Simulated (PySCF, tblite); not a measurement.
Isomers of C5H7FN (doublet state). Method: GFN2-xTB as coded in tblite; computed harmonic values from a numerical Hessian at the method's own geometry, unscaled. Errors from tens to a few hundred cm⁻¹ against measured bands are possible. One conformer each. Open shells enter through the occupations alone, without spin polarisation, and single modes of such species can be off by tens of per cent.

Electronic energies: B3LYP/pcH-1 single points on the GFN2-xTB geometries (PySCF, gas phase).

```tsv
SMILES	electronic energy, lowest = 0 (kJ/mol)
C[CH][C@@H](F)CC#N	34.4
C=C(F)/N=C/[CH]C	0.0
[CH2]C[C@@H](F)CC#N	44.5
[H]/N=[C]/C[C@@H](F)C=C	104.7
C=CC[N]C(=C)F	63.4
C=N[CH]/C=C\CF	62.8
```

How do GFN2-xTB zero-point energies change the relative energies?

```
                 SMILES  ZPE (kJ/mol)  of it from modes above 1550 cm⁻¹  electronic (kJ/mol)  with ZPE, lowest = 0 (kJ/mol)  lowest mode (cm⁻¹)  rings
       C=C(F)/N=C/[CH]C         277.0                             137.5                  0.0                            0.0                  93      0
     C[CH][C@@H](F)CC#N         277.2                             139.2                 34.4                           34.6                  46      0
    [CH2]C[C@@H](F)CC#N         276.5                             140.0                 44.5                           44.0                  54      0
         C=N[CH]/C=C\CF         276.6                             134.9                 62.8                           62.4                  67      0
          C=CC[N]C(=C)F         274.8                             137.8                 63.4                           61.3                  22      0
[H]/N=[C]/C[C@@H](F)C=C         279.6                             150.1                104.7                          107.3                  46      0
```

The zero-point energies span 4.8 kJ/mol, from `C=CC[N]C(=C)F` to `[H]/N=[C]/C[C@@H](F)C=C`. The lowest isomer stays, but the order above it changes.

And how do the electronic energies of GFN2-xTB itself compare?

`C=C(F)/N=C/[CH]C` 0.0; `C[CH][C@@H](F)CC#N` 88.1; `[CH2]C[C@@H](F)CC#N` 109.8; `C=N[CH]/C=C\CF` 43.7; `C=CC[N]C(=C)F` 70.0; `[H]/N=[C]/C[C@@H](F)C=C` 147.3 kJ/mol, lowest = 0. Against the energies above, taken from the same isomer `C=C(F)/N=C/[CH]C`, the largest difference is 65.3 kJ/mol.

What do entropy and thermal enthalpy add at 298.15 K and 1 bar (rigid rotor, harmonic oscillator, one conformer each)?

```json
{"SMILES": "C=C(F)/N=C/[CH]C", "point group": "Cs", "symmetry number": "1", "S (J/(mol K))": "371.6", "H − H(0) (kJ/mol)": "23.64", "ZPE + H − H(0) − TS (kJ/mol)": "189.8"}
{"SMILES": "C[CH][C@@H](F)CC#N", "point group": "C1", "symmetry number": "1", "S (J/(mol K))": "392.0", "H − H(0) (kJ/mol)": "25.00", "ZPE + H − H(0) − TS (kJ/mol)": "185.3"}
{"SMILES": "[CH2]C[C@@H](F)CC#N", "point group": "C1", "symmetry number": "1", "S (J/(mol K))": "383.6", "H − H(0) (kJ/mol)": "24.63", "ZPE + H − H(0) − TS (kJ/mol)": "186.8"}
{"SMILES": "C=N[CH]/C=C\\CF", "point group": "C1", "symmetry number": "1", "S (J/(mol K))": "370.4", "H − H(0) (kJ/mol)": "23.12", "ZPE + H − H(0) − TS (kJ/mol)": "189.3"}
{"SMILES": "[H]/N=[C]/C[C@@H](F)C=C", "point group": "C1", "symmetry number": "1", "S (J/(mol K))": "377.0", "H − H(0) (kJ/mol)": "23.65", "ZPE + H − H(0) − TS (kJ/mol)": "190.9"}
```

S holds R ln(2S + 1) for the spin.

Not tabulated: `C=CC[N]C(=C)F` (lowest mode only 22 cm⁻¹).

Wall time of the runs with 14 atoms in the input: PySCF (6 runs), 40 to 53 s each. They ran on one thread of Arm Neoverse V1 or Arm Neoverse V2. The hosts were shared, so the times are rough.
